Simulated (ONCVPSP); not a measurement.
chlorine (Cl): ONCV pseudisation with LDA (Perdew-Zunger), scalar-relativistic reference atom.

Cl (Z = 17), optimised norm-conserving Vanderbilt (ONCV), made with ONCVPSP 4.0.1 (LDA (Perdew-Zunger), scalar-relativistic). Core [Ne], reference 3s2 3p3 (charge +2). Waves: 3s: rc 0.95 bohr, ncon 4, nbas 8, qcut 8.9 1/bohr, 3 projectors, debl 2.8 Ha; 3p: rc 1.40 bohr, ncon 5, nbas 8, qcut 7 1/bohr, 1 projector; d scattering state at 0.1 Ha: rc 1.25 bohr, ncon 3, nbas 7, qcut 7.4 1/bohr, 3 projectors, debl 1.3 Ha. Local part: polynomial inside 0.65 bohr (lpopt 2, dvloc0 -1 Ha). Core correction: Teter function, fcfact 6, rcfact 1.5.

Question: Does this generation succeed?

Answer: No. ONCVPSP 4.0.1 stopped with "optimize: ERROR ps0norm > uunorm, code will stop": the continuity conditions at rc already need more norm inside rc than the all-electron wave has, so norm conservation cannot be met. It happened in the s channel.

The ONCVPSP run behind this lasted 0.22 s of wall time on one thread (processor not recorded).
